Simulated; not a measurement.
N2O, triplet (typed; the unrestricted solution is spin-contaminated), geometry from GFN2-xTB (a higher spin typed on purpose: for a closed-shell molecule this is an excited state); MP2/6-311G** run with an electronic-structure code.

The program was given this input:
Input:
```yaml
crystal:
  periodic: [false, false, false]
  atoms:
    - {symbol: N, position_ang: [-1.11207951, 0.18770142, -0.08796653]}
    - {symbol: N, position_ang: [-0.06669695, -0.37241031, 0.09662560]}
    - {symbol: O, position_ang: [1.03142941, 0.16162027, -0.00757669]}
basis:
  gaussian:
    orbitals: 6-311G__.json
magnetization: {spin_polarized: true, initial_magnetization: 2}
correlation: {method: mp2}
```
The basis file holds 6-311G** in the JSON format of the Basis Set Exchange.

It wrote (shortened):

```
Functional definition: HF
442 factors; integrals over basis functions are off by at most 9.3e-4 eV
mean field evaluation 1: about -4995.1537 eV, gradient 2.0e1 eV
mean field evaluation 2: about -4995.1587 eV, gradient 2.0e1 eV
mean field evaluation 4: about -4997.3511 eV, gradient 3.7e0 eV
mean field evaluation 8: about -4997.7020 eV, gradient 4.1e-1 eV
mean field evaluation 16: about -4997.7647 eV, gradient 3.5e-1 eV
mean field evaluation 32: about -4997.5250 eV, gradient 8.6e-1 eV
mean field evaluation 64: about -4997.4933 eV, gradient 7.7e-1 eV
mean field -4997.76688382 eV, -183.6645453725 hartree, gradient 1.4e-6 eV, S^2 2.174321; 6 other end points of the search recorded, 0 dependent functions left out
3 core orbitals not correlated
reference -4997.76688382 eV, -183.6645453725 hartree; 9, 7 occupied and 42, 44 virtual orbitals, 442 factors
second order -12.27506394 eV of doubles, -0.00000000 eV of singles
Total energy: -5010.04194777 eV, -184.1156456520 hartree
```
